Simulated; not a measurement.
Compare A (`CO[Si](C)(O)Br`) with its isomer B (`CO[SiH](Br)OC`).

Gas-phase electronic energies from the program, PBE0-D4/def2-TZVP geometries. CBS: MP2 limit from def2 TZ/QZ plus the TZ coupled-cluster correction, frozen cores. Functionals use def2-TZVPP. B3LYP here is the variant with VWN-RPA as its local correlation; programs differ in this. For Br outer-core shells are correlated without core-valence functions, which leaves a few kJ/mol of doubt a bond. Scalar relativity is left out up to krypton. One conformer a species, not always the lowest.

A:

```xyz
13

C     0.9246   -1.7023    0.6594
O    -0.3167   -1.0710    0.4424
Si   -0.5767    0.5172    0.2005
C     0.0530    1.1527   -1.4099
O    -2.1792    0.7846    0.2643
Br    0.4511    1.6107    1.8667
H     0.7353   -2.7555    0.8701
H     1.4499   -1.2586    1.5105
H     1.5656   -1.6342   -0.2259
H    -0.1366    2.2238   -1.4979
H     1.1286    0.9882   -1.4987
H    -0.4497    0.6395   -2.2334
H    -2.6491    0.5049    1.0518
```

B:

Z-matrix (Å, degrees):
```
C
O 1 1.411
H 1 1.094 2 111.0
H 1 1.090 2 107.8 3 -119.2
H 1 1.095 2 111.5 3 121.6
Si 2 1.616 1 125.5 3 -63.3
O 6 1.616 2 105.6 1 175.8
Br 6 2.230 2 110.4 1 56.5
H 6 1.480 2 112.5 1 -61.1
C 7 1.411 6 125.5 2 -175.9
H 10 1.094 7 111.0 6 63.3
H 10 1.090 7 107.8 6 -177.5
H 10 1.095 7 111.5 6 -58.3
```

**Question.** Which is lower in electronic energy at CCSD(T)/CBS, and by how much? (An estimate is asked.)

**Answer.** The program gave: A, by 27.6 kcal/mol.

**Question.** Give E(B) − E(A) in kcal/mol with PBE-D4, r2SCAN-D4, PBE0-D4, CCSD(T)/def2-TZVPP, HF/def2-TZVPP, B3LYP-D4, ωB97M-V. (An estimate is asked.)

**Answer.** The calculation gave: PBE-D4 27.2, r2SCAN-D4 27.9, PBE0-D4 27.7, CCSD(T)/def2-TZVPP 27.0, HF/def2-TZVPP 23.3, B3LYP-D4 26.0, ωB97M-V 27.7. None reverses the order clearly.

Largest T1 diagnostic: 0.010.

In def2-TZVPP, CCSD(T) changes the Hartree–Fock value by +3.7 kcal/mol (the triples alone add +0.3 kcal/mol) and MP2 changes it by +5.3 kcal/mol. The D4 term adds +0.8 kcal/mol with B3LYP and +0.5 kcal/mol with PBE0; it sums over pairs of atoms, weighted by their polarisabilities, and B3LYP, whose exchange is more repulsive, gets the larger term.

Wall times of runs on species here (13 atoms): PBE0-D4/def2-TZVPP single point (2 runs), 4.7 to 5.5 s each; r2SCAN-D4/def2-TZVPP single point (2 runs), 4.9 to 5.5 s each; PBE-D4/def2-TZVPP single point (2 runs), 4.7 to 7.5 s each; wB97M-V/def2-TZVPP single point (2 runs), 6 to 9 s each; CCSD(T)/def2-TZVPP single point (2 runs), 9 to 11 s each; PBE0-D4/def2-TZVP relaxation (2 runs), 49 to 51 s each. They ran on one NVIDIA H100 GPU, with 2 threads of AMD EPYC 7R13. The hosts and some GPUs were shared, and the program was a development build.
